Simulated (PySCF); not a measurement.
Isomers of H2B2O. Gas-phase values, no solvent. One relaxed conformer stands for each flexible species; it need not be the lowest. Strings in code marks are SMILES.

The S1–T1 gap (TDA) from two functionals at the same geometries (B3LYP-D3(BJ)/def2-TZVP), both in PySCF: PBE-D3(BJ)/def2-TZVP and TPSSh-D3(BJ)/def2-TZVP. Excitations are Tamm–Dancoff values on a coarser integration grid. The basis has no diffuse functions, so Rydberg states are missing or too high.

| species | PBE-D3(BJ)/def2-TZVP (eV) | TPSSh-D3(BJ)/def2-TZVP (eV) |
|---|---|---|
| `B1BO1` | 1.05 | 1.09 |
| `BB=O` (linear B–B–O) | 0.30 | 0.33 |

In both rows the two functionals nearly agree, with PBE slightly lower.
